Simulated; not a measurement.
Results of a calculation; reference values are marked as such.
Valence configurations of the bohrium ion Bh+ (all share [Rn]). Level of theory: Dirac Kohn-Sham, PBE, spin-unpolarised, spherical densities, point nucleus; open shells fill j = l - 1/2 first (a radial shooting solver on a logarithmic mesh with Libxc functionals). Order these by energy: 5f14 6d4 7s1 7p1; 5f14 6d2 7s2 7p2; 5f12 6d7 7s1; 5f14 6d4 7s2; 5f11 6d7 7s2; 5f14 6d5 7s1; 5f12 6d6 7s2; 5f12 6d6 7s1 7p1; 5f14 6d3 7s2 7p1; 5f13 6d5 7s2.

Answer. From the lowest, in eV above it: 5f14 6d4 7s2 0.000; 5f14 6d5 7s1 3.120; 5f14 6d3 7s2 7p1 5.219; 5f14 6d4 7s1 7p1 5.916; 5f14 6d2 7s2 7p2 11.556; 5f13 6d5 7s2 32.873; 5f12 6d6 7s2 70.519; 5f12 6d7 7s1 72.340; 5f12 6d6 7s1 7p1 76.933; 5f11 6d7 7s2 112.99. NIST lists [Rn] 5f14 6d4 7s2 as the ground configuration; this level of theory agrees among the configurations tried. The energies are those of spherical spin-averaged densities, not of single terms.

Timing: 10 timed runs behind this took 0.29 to 0.33 s of wall time each (median 0.32 s), on one thread (processor not recorded).
